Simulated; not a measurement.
Yb58+, configuration [Ne] 3s2.

All-electron calculation, scalar-relativistic Kohn-Sham, PBE, spin-polarised, spherical densities, finite nucleus; Fermi nuclear charge, rms radius 5.3108 fm. Program: a radial shooting solver on a logarithmic mesh with Libxc functionals.

Energy parts (eV):
| part | energy |
|---|---|
| total | -278535.36 |
| kinetic | 310913.08 |
| electron-nucleus | -609748.51 |
| Hartree | 23972.04 |
| exchange-correlation | -3671.97 |

Orbitals (lengths in bohr, moments of r in powers of bohr):
| orbital | occ. | eigenvalue (eV) | <r> |
|---|---|---|---|
| 1s | 2 | -65944.48 | 0.01965 |
| 2s | 2 | -14838.58 | 0.08214 |
| 2p | 6 | -13651.26 | 0.07283 |
| 3s | 2 | -6080.345 | 0.1968 |
| 3p | 0 | -5726.995 | 0.1921 |
| 3d | 0 | -5414.461 | 0.1688 |
| 4s | 0 | -3274.754 | 0.3630 |
| 4f | 0 | -2940.722 | 0.3005 |

The highest occupied level is 3s at -6080.3 eV. The electron density at the nucleus is 1.089e+06 e/bohr^3 (large components only).

Run on one thread of a shared host, so times are rough (Intel(R) Xeon(R) Platinum 8488C): 0.12 s of CPU time, 0.13 s wall, 13 iterations on 2189 mesh points.
